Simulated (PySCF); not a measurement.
Species: C₆H₄INO₂.
Bonds: O1–N2 (double), N2–O3, N2–C4, C4–C5 (aromatic), C5–C6 (aromatic), C6–C7 (aromatic), C7–C8 (aromatic), C8–I9, C8–C10 (aromatic), C4–C10 (aromatic). Hydrogens: H11 on C5; H12 on C6; H13 on C7; H14 on C10.

Computed with PBE0-D3(BJ)/def2-SVP geometry optimisation, gas phase, def2 core potentials past Kr in PySCF 2.14.0.

(1) List the bond lengths, angles and torsions at this level.

Answers

(1) 
```json
{"bond": "O1=N2, N2–O3", "length (bohr)": "2.286", "order": "double/single"}
{"bond": "N2–C4", "length (bohr)": "2.782", "order": "single"}
{"bond": "C4–C5", "length (bohr)": "2.627", "order": "aromatic"}
{"bond": "C5–C6", "length (bohr)": "2.629", "order": "aromatic"}
{"bond": "C6–C7", "length (bohr)": "2.636", "order": "aromatic"}
{"bond": "C7–C8", "length (bohr)": "2.640", "order": "aromatic"}
{"bond": "C8–I9", "length (bohr)": "3.965", "order": "single"}
{"bond": "C8–C10", "length (bohr)": "2.631", "order": "aromatic"}
{"bond": "C4–C10", "length (bohr)": "2.628", "order": "aromatic"}
{"bond": "C5–H11", "length (bohr)": "2.059", "order": "single"}
{"bond": "C6–H12", "length (bohr)": "2.064", "order": "single"}
{"bond": "C7–H13", "length (bohr)": "2.062", "order": "single"}
{"bond": "C10–H14", "length (bohr)": "2.059", "order": "single"}
```

Bonds in one row agree within 0.02 bohr and their mean is given. Orders are formal, as drawn. A selection of angles:
```json
{"angle": "O1–N2–O3", "degrees": "125.4"}
{"angle": "O1–N2–C4", "degrees": "117.2"}
{"angle": "N2–C4–C5", "degrees": "118.9"}
{"angle": "N2–C4–C10", "degrees": "118.3"}
{"angle": "C5–C4–C10", "degrees": "122.8"}
{"angle": "C4–C5–C6", "degrees": "118.2"}
{"angle": "C4–C5–H11", "degrees": "119.3"}
{"angle": "C6–C5–H11", "degrees": "122.5"}
{"angle": "C5–C6–C7", "degrees": "120.6"}
{"angle": "C5–C6–H12", "degrees": "119.9"}
{"angle": "C7–C6–H12", "degrees": "119.5"}
{"angle": "C6–C7–C8", "degrees": "119.7"}
{"angle": "C6–C7–H13", "degrees": "120.1"}
{"angle": "C8–C7–H13", "degrees": "120.1"}
{"angle": "C7–C8–I9", "degrees": "119.7"}
{"angle": "C7–C8–C10", "degrees": "120.7"}
{"angle": "I9–C8–C10", "degrees": "119.5"}
{"angle": "C8–C10–H14", "degrees": "122.8"}
{"angle": "C4–C10–C8", "degrees": "117.9"}
{"angle": "C4–C10–H14", "degrees": "119.2"}
```

Dihedral angles: O1–N2–C4–C5 -2° (synperiplanar). The mirror-image conformer, all signs reversed, is as good.

The 10 heavy atoms lie in one plane (0.017 Å rms). N2 (nitro nitrogen) is planar (angles 125.4°, 117.4° and 117.2°, sum 360.0°, 0.00 Å off the plane of its three neighbours). The 6-membered ring C4–C5–C6–C7–C8–C10 has internal angles of 117.9° to 122.8°; it is planar, 0.00 Å rms from its mean plane, widest ring torsion 0°. Of the pairs four or more bonds apart, O3···H14 is among the closest relative to their van der Waals radii: 2.36 Å, 87 % of the sum of Bondi's values.

Point group: near Cs, missed by 0.08 Å at most; the miss may be what the optimiser left on a soft mode. Stationary, but not proved a minimum.

The run took 2.6 min on one thread of an Intel Xeon Platinum 8488C (shared host), and the process peaked at 0.74 GiB of memory. This is the geometry optimisation.
